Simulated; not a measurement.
Relaxation of Co2(CO)6(mu-MeCCtBu) (C13H12Co2O6) with RKS r2SCAN-D4/def2-SVP.

```sh
$ dft run in.yaml --threads 2 --pin off --events-out ev --progress --plain --max-ram 32768MiB --backend cuda --devices 0, --max-vram 18GiB
```

```yaml
crystal:
  periodic: [false, false, false]
  atoms:
    - {symbol: Co, position_ang: [-0.103230, 0.025200, 1.904000]}
    - {symbol: C, position_ang: [-1.181160, 1.435950, 2.208350]}
    - {symbol: O, position_ang: [-1.888400, 2.297810, 2.457990]}
    - {symbol: C, position_ang: [1.077480, -0.299450, 3.229830]}
    - {symbol: O, position_ang: [1.792010, -0.567680, 4.079700]}
    - {symbol: C, position_ang: [-1.259840, -1.268090, 2.283900]}
    - {symbol: O, position_ang: [-2.002230, -2.094900, 2.557390]}
    - {symbol: Co, position_ang: [1.414570, 1.197680, 0.455420]}
    - {symbol: C, position_ang: [0.521960, 2.765730, 0.376590]}
    - {symbol: O, position_ang: [0.000790, 3.778420, 0.285510]}
    - {symbol: C, position_ang: [2.397570, 1.301790, -1.022270]}
    - {symbol: O, position_ang: [3.051650, 1.343910, -1.959420]}
    - {symbol: C, position_ang: [2.774480, 1.254040, 1.632570]}
    - {symbol: O, position_ang: [3.674370, 1.345600, 2.330710]}
    - {symbol: C, position_ang: [0.959710, -0.754580, 0.389970]}
    - {symbol: C, position_ang: [1.714650, -2.016440, 0.160870]}
    - {symbol: C, position_ang: [-0.058910, -0.057350, -0.113330]}
    - {symbol: C, position_ang: [-1.063440, -0.149690, -1.226720]}
    - {symbol: C, position_ang: [-0.362190, 0.175360, -2.553150]}
    - {symbol: C, position_ang: [-2.233130, 0.815030, -1.023310]}
    - {symbol: C, position_ang: [-1.590520, -1.591370, -1.276020]}
    - {symbol: H, position_ang: [1.046170, -2.869640, 0.289200]}
    - {symbol: H, position_ang: [2.103250, -2.028400, -0.859780]}
    - {symbol: H, position_ang: [2.551280, -2.130990, 0.847170]}
    - {symbol: H, position_ang: [-1.058900, 0.040190, -3.377480]}
    - {symbol: H, position_ang: [-0.015950, 1.207180, -2.561220]}
    - {symbol: H, position_ang: [0.491130, -0.480410, -2.712540]}
    - {symbol: H, position_ang: [-2.767860, 0.579630, -0.104740]}
    - {symbol: H, position_ang: [-2.929390, 0.739430, -1.855480]}
    - {symbol: H, position_ang: [-1.879700, 1.842070, -0.965370]}
    - {symbol: H, position_ang: [-0.784340, -2.291010, -1.481880]}
    - {symbol: H, position_ang: [-2.334500, -1.680820, -2.064350]}
    - {symbol: H, position_ang: [-2.057380, -1.864190, -0.332130]}
basis:
  gaussian: {orbitals: def2-SVP}
hamiltonian: {xc: r2scan, dispersion: d4}
scf: {lower_state_search: "off"}
output: {orbitals: {seedname: orbitals}}
relax: {f_tol: 0.03, max_steps: 70}
```

It took 81 s on 2 threads of AMD EPYC 7R13 on a shared host and a share (18 GiB) of an NVIDIA H100 80GB HBM3, peak host memory 1.1 GiB.

Positions (Å) and forces (eV/Å) at steps 1, 2, 3, 4, 5, 6, 7, 8 of 13:

```xyz
33
step=1 energy=-101175.0964 eV
Co   -0.103    0.025    1.904   -0.271   -0.683   -0.413
C    -1.181    1.436    2.208    0.700   -0.897    0.231
O    -1.888    2.298    2.458   -0.482    0.630    0.034
C     1.077   -0.299    3.230   -0.998    0.314   -0.545
O     1.792   -0.568    4.080    0.576   -0.191    0.521
C    -1.260   -1.268    2.284    0.710    0.771   -0.276
O    -2.002   -2.095    2.557   -0.444   -0.497    0.132
Co    1.415    1.198    0.455    0.058   -0.418   -0.686
C     0.522    2.766    0.377    0.866   -0.750    0.066
O     0.001    3.778    0.286   -0.457    0.634   -0.063
C     2.398    1.302   -1.022   -0.647   -0.085    0.898
O     3.052    1.344   -1.959    0.391    0.038   -0.587
C     2.774    1.254    1.633   -0.767    0.392   -0.759
O     3.674    1.346    2.331    0.577   -0.080    0.521
C     0.960   -0.755    0.390    0.309    0.129    0.351
C     1.715   -2.016    0.161   -0.205    0.582    0.210
C    -0.059   -0.057   -0.113   -0.040    0.428    0.398
C    -1.063   -0.150   -1.227   -0.160    0.140    0.010
C    -0.362    0.175   -2.553   -0.106   -0.039    0.415
C    -2.233    0.815   -1.023    0.373   -0.259    0.036
C    -1.591   -1.591   -1.276    0.174    0.407    0.102
H     1.046   -2.870    0.289   -0.205   -0.327    0.013
H     2.103   -2.028   -0.860    0.136   -0.060   -0.344
H     2.551   -2.131    0.847    0.308   -0.053    0.260
H    -1.059    0.040   -3.377   -0.295   -0.064   -0.380
H    -0.016    1.207   -2.561    0.156    0.393   -0.029
H     0.491   -0.480   -2.713    0.391   -0.252   -0.108
H    -2.768    0.580   -0.105   -0.228   -0.058    0.359
H    -2.929    0.739   -1.855   -0.317   -0.015   -0.359
H    -1.880    1.842   -0.965    0.116    0.454    0.054
H    -0.784   -2.291   -1.482    0.329   -0.348   -0.090
H    -2.334   -1.681   -2.064   -0.333   -0.078   -0.345
H    -2.057   -1.864   -0.332   -0.213   -0.158    0.373
33
step=2 energy=-101175.2599 eV
Co   -0.120   -0.015    1.893   -0.113   -0.406   -0.361
C    -1.189    1.379    2.266    0.157   -0.085    0.149
O    -1.897    2.242    2.542    0.038    0.008   -0.087
C     0.993   -0.349    3.267   -0.101    0.116   -0.021
O     1.683   -0.625    4.144   -0.006    0.031   -0.084
C    -1.277   -1.318    2.199    0.158    0.153   -0.097
O    -2.027   -2.161    2.426    0.041    0.045   -0.013
Co    1.420    1.190    0.411   -0.053   -0.303   -0.397
C     0.583    2.780    0.291    0.127   -0.051    0.098
O     0.079    3.806    0.175   -0.023   -0.069    0.003
C     2.381    1.243   -1.074   -0.143   -0.125    0.219
O     3.027    1.256   -2.026   -0.014    0.031    0.005
C     2.782    1.333    1.572   -0.111    0.155   -0.049
O     3.685    1.460    2.271   -0.084   -0.086    0.006
C     0.973   -0.748    0.400    0.277    0.089    0.302
C     1.753   -1.996    0.198   -0.097    0.241    0.081
C    -0.056   -0.056   -0.105   -0.057    0.357    0.324
C    -1.072   -0.137   -1.212    0.001    0.053    0.049
C    -0.362    0.192   -2.537   -0.099   -0.025    0.098
C    -2.232    0.839   -0.989    0.132   -0.105   -0.022
C    -1.602   -1.582   -1.259    0.021    0.155    0.003
H     1.096   -2.869    0.324   -0.040   -0.107   -0.001
H     2.161   -2.021   -0.824    0.054   -0.035   -0.089
H     2.588   -2.091    0.904    0.068   -0.003    0.069
H    -1.061    0.057   -3.373   -0.072   -0.014   -0.119
H    -0.012    1.232   -2.544    0.031    0.102   -0.011
H     0.502   -0.466   -2.701    0.096   -0.067   -0.025
H    -2.773    0.597   -0.065   -0.063   -0.016    0.094
H    -2.939    0.783   -1.827   -0.090    0.010   -0.088
H    -1.869    1.872   -0.914    0.032    0.113    0.020
H    -0.792   -2.293   -1.467    0.092   -0.091   -0.023
H    -2.352   -1.675   -2.056   -0.099   -0.034   -0.098
H    -2.076   -1.861   -0.311   -0.061   -0.038    0.067
33
step=3 energy=-101175.3101 eV
Co   -0.122   -0.050    1.866    0.155    0.118   -0.135
C    -1.137    1.368    2.267   -0.302    0.164    0.160
O    -1.813    2.257    2.547    0.241   -0.189   -0.117
C     0.988   -0.333    3.245    0.130   -0.190    0.308
O     1.690   -0.577    4.125   -0.161    0.117   -0.256
C    -1.271   -1.347    2.151   -0.086   -0.102   -0.011
O    -2.024   -2.192    2.367    0.132    0.143   -0.030
Co    1.412    1.164    0.377   -0.125   -0.073    0.145
C     0.586    2.752    0.267   -0.078    0.273   -0.110
O     0.075    3.777    0.156    0.083   -0.225    0.056
C     2.383    1.188   -1.087    0.076   -0.086   -0.086
O     3.039    1.186   -2.034   -0.106    0.022    0.142
C     2.718    1.349    1.587    0.395    0.133    0.116
O     3.589    1.487    2.329   -0.349   -0.088   -0.185
C     0.986   -0.750    0.405    0.203   -0.160    0.059
C     1.789   -1.984    0.226   -0.008   -0.013   -0.015
C    -0.055   -0.062   -0.102   -0.169    0.107   -0.035
C    -1.079   -0.130   -1.204   -0.002   -0.028   -0.036
C    -0.381    0.203   -2.536    0.002    0.012   -0.055
C    -2.230    0.853   -0.965   -0.025    0.027    0.002
C    -1.622   -1.571   -1.269   -0.035   -0.035   -0.006
H     1.147   -2.876    0.347    0.048    0.045   -0.004
H     2.221   -2.018   -0.791   -0.009   -0.002    0.066
H     2.615   -2.056    0.953   -0.059    0.010   -0.045
H    -1.087    0.068   -3.375    0.045    0.009    0.061
H    -0.032    1.249   -2.547   -0.019   -0.054   -0.003
H     0.489   -0.453   -2.712   -0.059    0.039    0.014
H    -2.777    0.601   -0.041    0.028    0.014   -0.052
H    -2.944    0.821   -1.807    0.057    0.007    0.068
H    -1.858    1.888   -0.870   -0.029   -0.077   -0.011
H    -0.813   -2.293   -1.474   -0.046    0.049    0.015
H    -2.369   -1.658   -2.077    0.051    0.013    0.051
H    -2.112   -1.860   -0.325    0.025    0.021   -0.071
33
step=4 energy=-101175.3204 eV
Co   -0.115   -0.051    1.865    0.084    0.082   -0.049
C    -1.131    1.364    2.276   -0.107    0.027    0.074
O    -1.799    2.257    2.556    0.088   -0.024   -0.052
C     0.981   -0.351    3.252    0.041   -0.065    0.088
O     1.677   -0.600    4.133   -0.028    0.045   -0.065
C    -1.264   -1.346    2.129   -0.063   -0.057    0.008
O    -2.018   -2.193    2.331    0.029    0.023   -0.004
Co    1.407    1.164    0.378   -0.066   -0.014    0.081
C     0.586    2.753    0.240   -0.024    0.075   -0.031
O     0.075    3.776    0.116    0.013   -0.055    0.021
C     2.379    1.158   -1.082    0.060   -0.028   -0.058
O     3.035    1.142   -2.027   -0.029    0.003    0.032
C     2.714    1.368    1.583    0.130    0.074    0.010
O     3.576    1.511    2.330   -0.113   -0.046   -0.016
C     0.992   -0.749    0.409    0.087   -0.083    0.016
C     1.801   -1.978    0.233   -0.001   -0.019   -0.018
C    -0.054   -0.062   -0.098   -0.088    0.033   -0.047
C    -1.079   -0.129   -1.200   -0.018   -0.018   -0.025
C    -0.389    0.210   -2.534    0.012    0.007   -0.020
C    -2.229    0.853   -0.954   -0.018    0.023    0.009
C    -1.626   -1.567   -1.272   -0.005   -0.025    0.000
H     1.165   -2.874    0.350    0.019    0.023   -0.003
H     2.241   -2.010   -0.779   -0.005    0.001    0.030
H     2.620   -2.045    0.965   -0.021    0.003   -0.015
H    -1.097    0.076   -3.369    0.018    0.005    0.031
H    -0.039    1.254   -2.544   -0.007   -0.024    0.001
H     0.479   -0.446   -2.715   -0.025    0.017    0.005
H    -2.775    0.597   -0.031    0.013    0.005   -0.022
H    -2.944    0.826   -1.793    0.022    0.001    0.027
H    -1.857    1.886   -0.855   -0.013   -0.031   -0.004
H    -0.818   -2.290   -1.474   -0.021    0.019    0.007
H    -2.367   -1.649   -2.085    0.027    0.010    0.022
H    -2.124   -1.857   -0.334    0.012    0.011   -0.033
33
step=5 energy=-101175.3244 eV
Co   -0.112   -0.054    1.863    0.054    0.047   -0.003
C    -1.115    1.370    2.277   -0.032   -0.031    0.027
O    -1.764    2.277    2.549    0.021    0.034   -0.016
C     0.988   -0.356    3.248    0.005   -0.033    0.025
O     1.691   -0.598    4.123    0.004    0.017   -0.008
C    -1.266   -1.346    2.131   -0.031   -0.022   -0.004
O    -2.021   -2.190    2.338    0.004    0.000   -0.003
Co    1.400    1.163    0.373   -0.022   -0.012    0.038
C     0.576    2.750    0.218   -0.008    0.003   -0.016
O     0.062    3.769    0.087    0.001   -0.004    0.007
C     2.383    1.138   -1.080    0.023    0.001   -0.010
O     3.044    1.110   -2.022   -0.004   -0.006    0.004
C     2.695    1.383    1.588    0.032    0.029   -0.028
O     3.540    1.527    2.352   -0.021   -0.013    0.031
C     0.992   -0.754    0.407   -0.037    0.033   -0.023
C     1.804   -1.980    0.232    0.012   -0.015   -0.006
C    -0.058   -0.067   -0.099    0.035   -0.031    0.020
C    -1.083   -0.131   -1.201    0.023    0.006    0.032
C    -0.388    0.221   -2.528   -0.014    0.004   -0.022
C    -2.233    0.848   -0.944   -0.021    0.007   -0.012
C    -1.627   -1.569   -1.281   -0.005   -0.007   -0.015
H     1.170   -2.877    0.342    0.005    0.005   -0.005
H     2.253   -2.008   -0.776   -0.005   -0.001    0.015
H     2.617   -2.047    0.971   -0.001   -0.005   -0.008
H    -1.096    0.105   -3.364    0.008    0.008    0.000
H    -0.030    1.262   -2.519   -0.015   -0.014   -0.017
H     0.475   -0.438   -2.716   -0.012    0.003    0.003
H    -2.775    0.584   -0.022    0.002   -0.001   -0.008
H    -2.949    0.828   -1.781    0.001    0.000    0.008
H    -1.862    1.880   -0.837   -0.002   -0.010   -0.006
H    -0.818   -2.291   -1.479   -0.008    0.010    0.002
H    -2.360   -1.646   -2.101    0.006   -0.004    0.010
H    -2.134   -1.862   -0.350    0.003    0.002   -0.012
33
step=6 energy=-101175.3275 eV
Co   -0.102   -0.057    1.864   -0.020   -0.007    0.034
C    -1.083    1.382    2.284   -0.009    0.004    0.005
O    -1.704    2.312    2.549    0.020   -0.013   -0.008
C     0.996   -0.376    3.248   -0.014    0.006   -0.042
O     1.705   -0.617    4.118    0.016   -0.011    0.031
C    -1.272   -1.340    2.123    0.001    0.012    0.011
O    -2.035   -2.178    2.324   -0.005   -0.003   -0.007
Co    1.399    1.163    0.372    0.044    0.006   -0.004
C     0.572    2.747    0.186   -0.009   -0.035    0.003
O     0.052    3.762    0.043    0.003    0.016   -0.009
C     2.406    1.115   -1.067    0.000    0.025    0.000
O     3.079    1.071   -1.999   -0.008   -0.014    0.013
C     2.670    1.407    1.608    0.003   -0.017    0.004
O     3.488    1.555    2.402   -0.024    0.010   -0.014
C     0.996   -0.756    0.406   -0.091    0.083   -0.032
C     1.811   -1.980    0.229    0.013   -0.010   -0.002
C    -0.057   -0.070   -0.098    0.078   -0.032    0.000
C    -1.086   -0.131   -1.198   -0.022   -0.001   -0.011
C    -0.404    0.231   -2.529    0.029    0.009    0.015
C    -2.242    0.839   -0.934    0.005    0.002    0.023
C    -1.625   -1.570   -1.288    0.002   -0.014    0.010
H     1.178   -2.878    0.329   -0.008   -0.007   -0.002
H     2.268   -2.002   -0.776   -0.002    0.001   -0.006
H     2.618   -2.050    0.972    0.008   -0.002    0.002
H    -1.119    0.121   -3.360   -0.010   -0.003   -0.001
H    -0.047    1.272   -2.517    0.003    0.009   -0.010
H     0.457   -0.426   -2.729    0.010   -0.003   -0.006
H    -2.777    0.568   -0.011   -0.009    0.001    0.010
H    -2.962    0.817   -1.767   -0.004   -0.009   -0.010
H    -1.878    1.872   -0.826    0.003    0.016    0.001
H    -0.813   -2.287   -1.484    0.007   -0.008   -0.003
H    -2.353   -1.646   -2.112   -0.006   -0.002   -0.003
H    -2.135   -1.868   -0.361   -0.003   -0.010    0.005
33
step=7 energy=-101175.3290 eV
Co   -0.098   -0.057    1.864   -0.039   -0.020    0.038
C    -1.059    1.393    2.289   -0.009    0.037    0.001
O    -1.659    2.337    2.552    0.025   -0.049   -0.007
C     1.000   -0.395    3.245   -0.002    0.020   -0.043
O     1.710   -0.644    4.112    0.006   -0.019    0.027
C    -1.283   -1.329    2.117    0.017    0.027    0.008
O    -2.054   -2.160    2.313   -0.011   -0.006   -0.002
Co    1.399    1.164    0.371    0.041    0.020   -0.020
C     0.566    2.743    0.161   -0.006   -0.019    0.019
O     0.044    3.754    0.004    0.007    0.007   -0.017
C     2.420    1.103   -1.058    0.004    0.024    0.007
O     3.102    1.049   -1.983   -0.010   -0.013    0.011
C     2.651    1.424    1.622    0.015   -0.025    0.038
O     3.451    1.578    2.433   -0.040    0.013   -0.049
C     0.997   -0.755    0.403   -0.051    0.039   -0.011
C     1.811   -1.980    0.222    0.006   -0.002   -0.002
C    -0.057   -0.069   -0.099    0.051   -0.027    0.004
C    -1.088   -0.132   -1.196    0.012    0.011    0.035
C    -0.408    0.239   -2.527   -0.014   -0.005    0.003
C    -2.247    0.832   -0.923    0.003   -0.013   -0.015
C    -1.618   -1.574   -1.289    0.001    0.004   -0.007
H     1.177   -2.877    0.318   -0.007   -0.006    0.002
H     2.268   -1.999   -0.782    0.001    0.001   -0.011
H     2.619   -2.053    0.965    0.006    0.000    0.004
H    -1.126    0.128   -3.355   -0.006   -0.003   -0.015
H    -0.057    1.281   -2.515    0.001    0.009    0.007
H     0.455   -0.414   -2.732    0.006   -0.005    0.002
H    -2.777    0.558    0.003    0.000   -0.005    0.007
H    -2.971    0.805   -1.752   -0.013    0.001   -0.009
H    -1.889    1.867   -0.817    0.005    0.010    0.001
H    -0.802   -2.287   -1.489    0.010   -0.005   -0.004
H    -2.347   -1.653   -2.112   -0.009   -0.003   -0.009
H    -2.126   -1.880   -0.363    0.001    0.000    0.007
33
step=8 energy=-101175.3305 eV
Co   -0.093   -0.057    1.867   -0.031   -0.013    0.027
C    -1.022    1.410    2.302   -0.014    0.071   -0.003
O    -1.597    2.370    2.567    0.032   -0.086   -0.007
C     1.007   -0.424    3.239    0.020    0.023   -0.009
O     1.718   -0.691    4.101   -0.019   -0.017   -0.007
C    -1.302   -1.307    2.118    0.009    0.008   -0.007
O    -2.088   -2.124    2.312    0.003    0.016   -0.001
Co    1.399    1.167    0.370    0.019    0.027   -0.028
C     0.562    2.739    0.128   -0.019    0.021    0.029
O     0.040    3.747   -0.052    0.024   -0.031   -0.016
C     2.440    1.091   -1.044    0.014    0.008   -0.001
O     3.134    1.022   -1.959   -0.018   -0.004    0.020
C     2.626    1.446    1.640    0.037   -0.017    0.072
O     3.404    1.615    2.469   -0.054    0.008   -0.080
C     0.997   -0.753    0.400    0.008   -0.026    0.012
C     1.808   -1.979    0.213   -0.002    0.012    0.001
C    -0.056   -0.068   -0.099   -0.025    0.000   -0.002
C    -1.090   -0.134   -1.193    0.007    0.002   -0.003
C    -0.416    0.250   -2.523   -0.011   -0.001    0.004
C    -2.258    0.818   -0.913    0.011   -0.018   -0.002
C    -1.606   -1.582   -1.296    0.005    0.014    0.008
H     1.173   -2.876    0.309   -0.002   -0.002    0.004
H     2.260   -1.995   -0.794    0.002   -0.001   -0.008
H     2.620   -2.056    0.952    0.003   -0.001    0.002
H    -1.133    0.135   -3.352   -0.001    0.001   -0.007
H    -0.075    1.297   -2.507    0.002    0.003    0.003
H     0.454   -0.393   -2.732    0.002    0.001    0.001
H    -2.780    0.537    0.015   -0.001    0.000    0.002
H    -2.987    0.784   -1.739   -0.003    0.001   -0.004
H    -1.911    1.857   -0.809    0.001    0.001    0.003
H    -0.784   -2.283   -1.505    0.002    0.000   -0.003
H    -2.338   -1.661   -2.116   -0.005    0.000   -0.007
H    -2.107   -1.899   -0.369    0.002   -0.002    0.007
```

The restricted singlet is unstable towards broken spin symmetry in Hartree–Fock (as tested in another run); at r2SCAN-D4/def2-SVP this wasn't settled.
